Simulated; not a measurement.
Results of a calculation; reference values are marked as such.
B4+, 1 electrons, occupied as 2p1 (not the ground configuration).

Code: a radial shooting solver on a logarithmic mesh with Libxc functionals. Model: scalar-relativistic Kohn-Sham, revPBE, spin-polarised, spherical densities, finite nucleus; open shells are filled with parallel spins first; Fermi nuclear charge, rms radius 2.406 fm.

Energy parts (hartree):
| part | energy |
|---|---|
| total | -3.12854 |
| kinetic | 3.12179 |
| electron-nucleus | -6.24720 |
| Hartree | 0.45440 |
| exchange-correlation | -0.45754 |

Orbitals (lengths in bohr, moments of r in powers of bohr):
| orbital | occ. | eigenvalue (hartree) | <r^2> | <r> | <r^4> |
|---|---|---|---|---|---|
| 1s up | 0 | -11.86110 | 0.1249 | 0.3061 | 0.03893 |
| 2p up | 1 | -2.79938 | 1.201 | 0.9999 | 2.716 |
| 3d up | 0 | -1.09246 | 5.526 | 2.195 | 49.62 |

The highest occupied level is 2p up at -76.175 eV. The configuration is held as typed, so some empty levels lie below it. The electron density at the nucleus is 2.715e-11 e/bohr^3 (large components only).

Timing: the run behind this took 0.03 s on one thread (processor not recorded).
